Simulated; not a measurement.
Values are calculated unless marked as measured or tabulated.
Dispersion coefficients C6 (hartree bohr^6) between ground-configuration atoms and ions, from the Casimir-Polder integral (3/pi) of alpha_A(iw) alpha_B(iw). Code: a radial shooting solver on a logarithmic mesh with Libxc functionals. Model: scalar-relativistic Kohn-Sham, LDA (Slater exchange, Perdew-Wang correlation), spin-polarised, spherical densities, finite nucleus; open shells are filled with parallel spins first (spin-orbit coupling, left out, can overturn this in heavy ions); Fermi nuclear charge, rms radius of each element as measured or else 0.836 A^(1/3) + 0.57 fm. Response by self-consistent Sternheimer equations with the Hartree and adiabatic LDA kernel, the relativistic mass of each level held fixed and spin-orbit coupling left out. For heavy and open-shell atoms this level of theory can miss by tens of per cent.

C6,Al3+,Th,Pm+,Xe,Lr+,W+,Cd,C2+,Cu+
Al3+,0.2651,,,,,,,,
Th,12.20,2565,,,,,,,
Pm+,6.820,1350,714.2,,,,,,
Xe,5.964,803.8,421.4,306.5,,,,,
Lr+,6.821,1061,557.4,370.4,466.9,,,,
W+,5.517,814.9,428.0,292.8,363.9,285.1,,,
Cd,5.917,987.3,518.6,338.2,429.3,333.9,395.8,,
C2+,0.8348,118.0,61.76,44.62,54.08,42.71,49.45,6.503,
Cu+,2.101,232.6,123.1,91.26,109.6,86.89,99.42,13.21,27.94

Static polarisabilities (bohr^3): Al3+ ([Ne]) 0.2831, Th ([Rn] 6d2 7s2) 142.9, Pm+ ([Xe] 4f5 6s1) 79.23, Xe ([Xe]) 28.73, Lr+ ([Rn] 5f14 7s2) 45.87, W+ ([Xe] 4f14 5d4 6s1) 33.44, Cd ([Kr] 4d10 5s2) 44.67, C2+ ([He] 2s2) 4.249, Cu+ ([Ar] 3d10) 8.170. The combination rule 2 Ca Cb / ((alpha_b/alpha_a) Ca + (alpha_a/alpha_b) Cb) gives 4.733 for Cd-Al3+, against 5.917 from the integral.

Timing: 9 timed runs behind this took 0.14 to 3 s of wall time each (median 1.4 s), on one thread (processor not recorded).
